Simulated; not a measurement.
Problem. The mean radii <r> (bohr) of the occupied orbitals of an atom or ion are listed with their occupations. Method: Dirac Kohn-Sham, SOGGA, spin-unpolarised, spherical densities, finite nucleus; Fermi nuclear charge, rms radius of each element as measured or else 0.836 A^(1/3) + 0.57 fm; computed with a radial shooting solver on a logarithmic mesh with Libxc functionals.

orbital  occ.      <r>
1s1/2       2  0.01201
2s1/2       2  0.04947
2p1/2       2  0.03949
2p3/2       4  0.05085
3s1/2       2   0.1282
3p1/2       2   0.1196
3p3/2       4   0.1390
3d3/2       4   0.1191
3d5/2       6   0.1247
4s1/2       2   0.2596
4p1/2       2   0.2543
4p3/2       4   0.2832
4d3/2       2   0.2700
4d5/2       3   0.2776

Name the element and its charge. Open shells, if any, are shared by 2j + 1.

Solution. Z = 100, fermium, charge +59: Fm59+ in [Kr] 4d5. The 1s radius gives Z: for a bare nucleus <r> = (2 gamma + 1)/(2Z) with gamma = sqrt(1 - (Z/c)^2), 0.01184 bohr for Z = 100, and screening makes it slightly larger (0.01201 here). The occupations add up to 41, and the charge is Z minus that.

The run behind this took 0.11 s of wall time on one thread (processor not recorded).
